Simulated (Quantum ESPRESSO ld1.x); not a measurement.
Np XXXIII, configuration [Kr] 4d10 4f14 5s1.

All-electron calculation, Dirac Kohn-Sham, LDA (Slater exchange, Perdew-Zunger correlation), spin-unpolarised, spherical densities, point nucleus. Program: ld1.x of Quantum ESPRESSO 7.5.

Energy parts (hartree):
part                     energy
total                 -28390.61
kinetic                35126.26
electron-nucleus      -71393.39
Hartree                 8312.98
exchange-correlation    -436.47

Orbitals (lengths in bohr, moments of r in powers of bohr; r(90%) holds 90 % of the orbital's charge):
orbital  occ.  eigenvalue (hartree)  r(90%)
1s1/2       2              -4403.79  0.0249
2s1/2       2              -854.506  0.0880
2p1/2       2              -825.663  0.0762
2p3/2       4              -677.111  0.0899
3s1/2       2              -241.861   0.214
3p1/2       2              -228.778   0.205
3p3/2       4              -194.326   0.231
3d3/2       4              -173.751   0.206
3d5/2       6              -166.782   0.213
4s1/2       2              -86.3566   0.446
4p1/2       2              -80.4289   0.448
4p3/2       4              -71.1596   0.496
4d3/2       4              -61.7483   0.499
4d5/2       6              -60.0156   0.513
4f5/2       6              -47.6549   0.505
4f7/2       8              -47.1816   0.512
5s1/2       1              -41.8774   0.829

The highest occupied level is 5s1/2 at -1139.5 eV. The density falls to 0.001 e/bohr^3 at r = 1.23 bohr. Summed over all electrons, <r^2> = 4.970 bohr^2, which gives a Langevin (diamagnetic) susceptibility term of -3.94 x 10^-6 cm^3/mol.

Timing: the run behind this took 1.1 s of wall time on one thread (processor not recorded).
